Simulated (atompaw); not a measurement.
**What one change does to a pseudopotential (neptunium, PAW (atompaw))**

| Property | Result |
| --- | --- |
| Element | Np |
| Generator | atompaw 4.2.0.5 |
| Type | PAW |
| Functional | PBEsol |
| Relativity | scalar-relativistic |
| Frozen core | [Rn] |
| Valence charge | 7 |
| Reference configuration | 5f4 6d1.5 7s1.5 7p0 |
| Partial waves | 7s (bound): rc 3.00 bohr; 7s channel at 3.5 Ry: rc 3.00 bohr; 7p (bound, empty): rc 3.00 bohr; 7p channel at 1.45 Ry: rc 3.00 bohr; 6d (bound): rc 3.00 bohr; 6d channel at 3.75 Ry: rc 3.00 bohr; 5f (bound): rc 3.00 bohr; 5f channel at 0.05 Ry: rc 3.00 bohr |
| Local potential | troulliermartins scheme with l = 4 at -0.5 Ry, radius 2.30 bohr |
| Core correction | smooth core density matched at 2.05 bohr |
| Augmentation charge | gaussian compensation charge, radius 2.90 bohr; PAW radius 3.00 bohr; waves and projectors: custom polynom2 7 10 vanderbiltortho |

All-electron outer shells of the reference configuration (PBEsol, scalar-relativistic, ld1.x):

```
shell  level (eV)  outermost node (bohr)  outermost maximum (bohr)
   6s      -49.56                   0.76                      1.32
   6p      -23.60                   0.87                      1.58
   7s       -4.17                   1.71                      3.42
   5f       -3.86                   0.43                      1.02
   6d       -2.05                   1.05                      2.38
   7p       -1.05                   2.18                      4.98
```

Change: core [Xe] 4f14 5d10, valence charge 15; reference 5f4 6s2 6p6 6d1 7s0 7p0; waves now 6s (bound): rc 2.40 bohr; 7s (bound): rc 2.30 bohr; 6p (bound): rc 2.15 bohr; 7p (bound): rc 2.60 bohr; 6d (bound): rc 2.85 bohr; 6d channel at 3.4 Ry: rc 2.85 bohr; 5f (bound): rc 1.95 bohr; 5f channel at 1.65 Ry: rc 1.95 bohr; local potential troulliermartins scheme with l = 4 at -0.5 Ry, radius 2.85 bohr; core correction smooth core density matched at 2.55 bohr; augmentation gaussian compensation charge, radius 2.20 bohr; PAW radius 2.85 bohr; waves and projectors: custom polynom2 7 10 vanderbiltortho.

Cutoffs: the cutoffs (Ry, on a coarse ladder) from which the occupation-weighted sum of valence levels, in a spherical-Bessel basis at the reference potential, stays within 10 and 1 mRy of its value at 400 Ry; they do not see the model core or the augmentation charge, which bear on the density cutoff.

Q: What does the change do?

A: The potential gets harder (18 Ry and 40 Ry → 35 Ry and 160 Ry); the bound ghosts move from p, s to s. The added semicore shells are compact, so their waves need more plane waves. Several settings change at once here, so the effects cannot be laid on one of them.

```tsv
quantity	base	changed
cutoff, loose	18 Ry	35 Ry
cutoff, tight	40 Ry	160 Ry
bound ghosts	s, p	s
lowest overlap eigenvalue by channel	s 0.34, p 0.66, d 0.78, f 1.00	s 0.63, p 0.39, d 0.79, f 0.93
```

 A true bound ghost makes a file unfit for plane-wave use even where its test errors are small: the radial tests pick states by their node count and pass the ghost by. The cutoffs see the waves, projectors and local potential, not the compensation charge or the core.

Time and hardware: of two timed runs behind this, the shorter took 8.5 s of wall time and the longer 10 s, on one thread (processor not recorded).
